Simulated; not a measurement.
The numbers below are computed, except where a source is named.
Ionisation ladder of californium, from Cf LXVII to Cf LXXXVIII. Each ion is in the ground configuration listed by NIST, and IE = E(next ion) - E(this ion). Level of theory: Dirac Kohn-Sham, PBE, spin-unpolarised, spherical densities, point nucleus; open shells are shared between the two j in proportion to 2j + 1 (a radial shooting solver on a logarithmic mesh with Libxc functionals).

| species | configuration | E (hartree) | IE, Delta-SCF (eV) | -e(HOMO) (eV) | HOMO | <r> HOMO (bohr) | IE, NIST (eV) | kind | error (eV) |
|---|---|---|---|---|---|---|---|---|---|
| Cf LXVII | [Ar] 3d10 4s2 4p2 | -29221.8304 | 4819.7 | 4626.1 | 4p3/2 | 0.281 | 5100 | theory | -280.3 |
| Cf LXVIII | [Ar] 3d10 4s2 4p1 | -29044.7080 | 4904.2 | 4709.0 | 4p3/2 | 0.279 | 5190 | theory | -285.8 |
| Cf LXIX | [Ar] 3d10 4s2 | -28864.4836 | 5464.6 | 5420.4 | 4s1/2 | 0.258 | 5430 | theory | +34.6 |
| Cf LXX | [Ar] 3d10 4s1 | -28663.6617 | 5553.7 | 5509.0 | 4s1/2 | 0.258 | 5520 | theory | +33.7 |
| Cf LXXI | [Ar] 3d10 | -28459.5683 | 8836.2 | 8638.5 | 3d5/2 | 0.125 | 8730 | theory | +106.2 |
| Cf LXXII | [Ar] 3d9 | -28134.8454 | 9024.3 | 8824.5 | 3d5/2 | 0.125 | 8900 | theory | +124.3 |
| Cf LXXIII | [Ar] 3d8 | -27803.2071 | 9214.0 | 9011.9 | 3d5/2 | 0.124 | 9090 | theory | +124.0 |
| Cf LXXIV | [Ar] 3d7 | -27464.5996 | 9405.1 | 9200.8 | 3d5/2 | 0.123 | 9290 | theory | +115.1 |
| Cf LXXV | [Ar] 3d6 | -27118.9695 | 9597.6 | 9391.1 | 3d5/2 | 0.123 | 9480 | theory | +117.6 |
| Cf LXXVI | [Ar] 3d5 | -26766.2645 | 9791.5 | 9582.8 | 3d5/2 | 0.122 | 9660 | theory | +131.5 |
| Cf LXXVII | [Ar] 3d4 | -26406.4335 | 9986.8 | 9775.9 | 3d5/2 | 0.121 | 10140 | theory | -153.2 |
| Cf LXXVIII | [Ar] 3d3 | -26039.4263 | 10183.4 | 9970.2 | 3d5/2 | 0.121 | 10330 | theory | -146.6 |
| Cf LXXIX | [Ar] 3d2 | -25665.1944 | 10381.2 | 10165.9 | 3d5/2 | 0.120 | 10550 | theory | -168.8 |
| Cf LXXX | [Ar] 3d1 | -25283.6911 | 10580.3 | 10362.8 | 3d5/2 | 0.119 | 10740 | theory | -159.7 |
| Cf LXXXI | [Ar] | -24894.8717 | 11799.3 | 11230.9 | 3p3/2 | 0.134 | 11300 | theory | +499.3 |
| Cf LXXXII | [Ne] 3s2 3p5 | -24461.2545 | 11981.0 | 11408.3 | 3p3/2 | 0.134 | 11470 | theory | +511.0 |
| Cf LXXXIII | [Ne] 3s2 3p4 | -24020.9600 | 12163.1 | 11586.2 | 3p3/2 | 0.133 | 11650 | theory | +513.1 |
| Cf LXXXIV | [Ne] 3s2 3p3 | -23573.9743 | 12345.4 | 11764.3 | 3p3/2 | 0.133 | 11820 | theory | +525.4 |
| Cf LXXXV | [Ne] 3s2 3p2 | -23120.2899 | 12527.6 | 11942.4 | 3p3/2 | 0.132 | 13450 | theory | -922.4 |
| Cf LXXXVI | [Ne] 3s2 3p1 | -22659.9096 | 12709.3 | 12120.3 | 3p3/2 | 0.132 | 13660 | theory | -950.7 |
| Cf LXXXVII | [Ne] 3s2 | -22192.8497 | 14159.0 | 14068.1 | 3s1/2 | 0.124 | 14080 | theory | +79.0 |
| Cf LXXXVIII | [Ne] 3s1 | -21672.5161 | 14341.1 | 14249.8 | 3s1/2 | 0.124 | 14280 | theory | +61.1 |

Reference values: NIST Atomic Spectra Database (exp. = measured, semi-emp. = semi-empirical, theory = theoretical value adopted there). The ionisation energy per charge of the ion left behind rises most, in proportion, at Cf LXXI ([Ar] 3d10), from 79.338 to 124.45 eV. Spin polarisation and multiplet splitting are left out, so open shells lie too high by an amount that depends on their filling. Sharing an open shell by 2j + 1 raises it above the true ground level by a part of the spin-orbit splitting, which enters the differences from NIST.

Beside tabulated values, note that spin-unpolarised runs miss the spin-polarisation part of the exchange energy of open shells.

Run times: 23 timed runs behind this took 0.04 to 0.1 s of wall time each (median 0.07 s), on one thread (processor not recorded).
